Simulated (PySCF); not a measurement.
## Two-component Hartree-Fock for Am⁶⁰⁺ (americium, charge +60)

Start: [Ar] 3d10 4s2 4p5; 4p1/2 filled at m_j = -1/2, +1/2; 4p3/2 filled at m_j = -1/2, +1/2, +3/2. Calculated with PySCF 2.14 in an even-tempered Gaussian basis (16 s from 11 bohr⁻², ratio 2.8; 14 p from 14 bohr⁻², ratio 2.8; 8 d from 24 bohr⁻², ratio 2.8; 4 f from 60 bohr⁻², ratio 3): generalised Hartree-Fock with the X2C-1e Hamiltonian and a Gaussian nucleus; one run each with spin-orbit coupling (SO) switched off, then screened by Boettger's factors.

| spinor shell | electrons | ε, spin-free (eV) | ε, screened SO (eV) | weight of nominal j (screened SO) | rms radius, screened SO (bohr) |
| --- | --- | --- | --- | --- | --- |
| 1s1/2 | 2 | -129386.0 | -129284.3 | 1.000 | 0.0145 |
| 2s1/2 | 2 | -27554.5 | -27520.0 | 1.000 | 0.0588 |
| 2p1/2 | 2 | -23336.3 | -26677.9 | 1.000 | 0.0491 |
| 2p3/2 | 4 | -23336.3 | -22172.0 | 1.000 | 0.0590 |
| 3s1/2 | 2 | -9599.7 | -9586.6 | 1.000 | 0.149 |
| 3p1/2 | 2 | -8410.2 | -9218.4 | 1.000 | 0.141 |
| 3p3/2 | 4 | -8410.2 | -8116.2 | 1.000 | 0.159 |
| 3d3/2 | 4 | -7433.8 | -7560.3 | 1.000 | 0.137 |
| 3d5/2 | 6 | -7433.8 | -7338.8 | 1.000 | 0.142 |
| 4s1/2 | 2 | -4551.3 | -4546.9 | 1.000 | 0.311 |
| 4p1/2 | 2 | -4125.5 | -4390.1 | 1.000 | 0.301 |
| 4p3/2 | 3 | -4125.5 | -4027.7 | 1.000 | 0.323 |

```tsv
quantity	spin-free	screened SO
E (hartree)	-27387.45521	-27497.42964
M_J	3/2	3/2
⟨J²⟩	3.750	3.750
⟨L²⟩	2.000	2.212
⟨S²⟩	0.750	0.963
```

Each row is a mean over spinors that exchange with the open shell spreads.

Breit and QED terms are absent; they matter most for the inner s and p1/2 levels.

Densities and radii are taken from the X2C orbitals without a picture-change correction, which distorts them close to the nucleus.

Without spin-orbit coupling the j labels of p, d and f shells carry no meaning; the spin-free column gives the mean over the occupied spinors of each nl shell.
